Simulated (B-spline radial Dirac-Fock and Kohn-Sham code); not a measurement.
# Magnetic form factor of the 4f shell of Fm⁴²⁺

System: fermium as Fm⁴²⁺, configuration [Kr] 4d10 4f12.

Input of the calculation (task.json; shells as n, l, electrons):

```json
{"items": [{
  "Z": 100,
  "q": 42,
  "cfg": [[1, 0, 2], [2, 0, 2], [2, 1, 6], [3, 0, 2], [3, 1, 6], [3, 2, 10], [4, 0, 2], [4, 1, 6], [4, 2, 10], [4, 3, 12]],
  "A": 257,
  "rrms": 5.8852,
  "do": ["scatter"],
  "s": [0.0, 0.05, 0.1, 0.15, 0.2, 0.25, 0.3, 0.35, 0.4, 0.45, 0.5, 0.6, 0.7, 0.8, 0.9, 1.0, 1.1, 1.2, 1.4, 1.6, 1.8, 2.0, 2.5, 3.0, 3.5, 4.0, 5.0, 6.0],
  "pz": [0, 0.1, 0.2, 0.3, 0.4, 0.5, 0.6, 0.8, 1.0, 1.2, 1.4, 1.6, 1.8, 2.0, 2.5, 3.0, 4.0, 5.0, 7.0, 10.0, 15.0, 20.0, 30.0, 40.0, 60.0, 100.0],
  "hv_scatter": [1000, 2000, 17479.3, 30000, 100000, 200000, 500000, 1000000]
}]}
```

Command: `python xray_run.py task.json out`

These are calculated numbers from a radial atomic solver; the model is configuration-average Dirac-Fock orbitals. ⟨j_K⟩ is the integral of the 4f radial density with the spherical Bessel function j_K(4πsr), s = sin θ/λ.

Hund's rules give S = 1, L = 5, J = 6 for 4f12, so g = 1.167, and the dipole approximation is F = ⟨j0⟩ + C₂⟨j2⟩ with C₂ = (2 − g)/g = 0.714.

| s (Å⁻¹) | ⟨j0⟩ | ⟨j2⟩ | ⟨j4⟩ | ⟨j6⟩ | F (dipole) |
| --- | --- | --- | --- | --- | --- |
| 0 | 1.0000 | 0.0000 | 0.0000 | 0.0000 | 1.0000 |
| 0.05 | 0.9983 | 0.0007 | 0.0000 | 0.0000 | 0.9988 |
| 0.1 | 0.9931 | 0.0027 | 0.0000 | 0.0000 | 0.9951 |
| 0.15 | 0.9846 | 0.0061 | 0.0000 | 0.0000 | 0.9890 |
| 0.2 | 0.9728 | 0.0108 | 0.0000 | 0.0000 | 0.9805 |
| 0.25 | 0.9578 | 0.0167 | 0.0001 | 0.0000 | 0.9698 |
| 0.3 | 0.9398 | 0.0238 | 0.0002 | 0.0000 | 0.9568 |
| 0.35 | 0.9189 | 0.0319 | 0.0004 | 0.0000 | 0.9417 |
| 0.4 | 0.8954 | 0.0409 | 0.0007 | 0.0000 | 0.9246 |
| 0.45 | 0.8695 | 0.0507 | 0.0011 | 0.0000 | 0.9057 |
| 0.5 | 0.8413 | 0.0612 | 0.0016 | 0.0000 | 0.8850 |
| 0.6 | 0.7794 | 0.0837 | 0.0032 | 0.0001 | 0.8392 |
| 0.7 | 0.7119 | 0.1073 | 0.0057 | 0.0002 | 0.7885 |
| 0.8 | 0.6408 | 0.1307 | 0.0091 | 0.0004 | 0.7342 |
| 0.9 | 0.5683 | 0.1531 | 0.0135 | 0.0008 | 0.6777 |
| 1 | 0.4962 | 0.1736 | 0.0190 | 0.0013 | 0.6202 |
| 1.1 | 0.4262 | 0.1914 | 0.0255 | 0.0021 | 0.5629 |
| 1.2 | 0.3597 | 0.2059 | 0.0329 | 0.0033 | 0.5068 |
| 1.4 | 0.2412 | 0.2245 | 0.0495 | 0.0066 | 0.4016 |
| 1.6 | 0.1454 | 0.2290 | 0.0671 | 0.0117 | 0.3090 |

Radial moments of the shell: ⟨r²⟩ = 0.09353, ⟨r⁴⟩ = 0.01420, ⟨r⁶⟩ = 0.003203 in powers of bohr.
